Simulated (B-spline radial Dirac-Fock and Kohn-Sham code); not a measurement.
## Pa²⁺: non-radiative channels of the 2p3/2 vacancy

System: Pa²⁺, [Rn] 5f2 6d1, inside a Watson sphere of charge -2 and radius 1.8 Å (a model of the Madelung potential; inside it an electron's potential energy is raised by 16.0 eV).

Method: independent-particle rates on relativistic LDA orbitals of the hole state (multipoles up to L = 3, Coulomb Auger matrix elements, transition energies from Dirac-Fock). Computed with a radial B-spline solver. Kinetic energies are configuration averages from the vacuum level; the two-hole energies are estimated from single-hole states.

```
transition  kinetic energy (eV)  width (meV)  share (%)
   L3-M1M3               7102.4          138        3.0
   L3-M2M3               7450.8          237        5.2
   L3-M1M5               7824.4         35.7        0.8
   L3-M2M5               8178.9         92.7        2.0
   L3-M3M3               8284.8          268        5.9
   L3-M3M4               8848.5          304        6.7
   L3-M3M5               9022.3          391        8.6
   L3-M4M4               9408.2         43.0        0.9
   L3-M4M5               9575.3          829       18.3
   L3-M5M5               9746.2          519       11.5
   L3-M2N3              10660.4         40.2        0.9
   L3-M3N1              11108.5         36.5        0.8
   L3-M3N2              11270.0         56.6        1.2
   L3-M3N3              11492.7          111        2.4
   L3-M3N4              11751.0         68.3        1.5
   L3-M3N5              11792.5         85.9        1.9
   L3-M4N3              12060.9         47.3        1.0
   L3-M5N3              12228.6         69.0        1.5
   L3-M4N5              12361.3          131        2.9
   L3-M5N4              12487.4          160        3.5
   L3-M5N5              12529.8          189        4.2
   L3-M5N6              12872.3         45.2        1.0
   L3-M5N7              12884.4         39.0        0.9
   L3-M5O5              13171.8         34.8        0.8
```

The listed channels hold 88 % of the non-radiative rate. Summed by principal shells, of 4.53 eV in all: LMM 63.8 %, LMN 27.1 %, LMO 4.9 %, LNN 2.7 %, LNO 1.0 %, LMP 0.4 %.
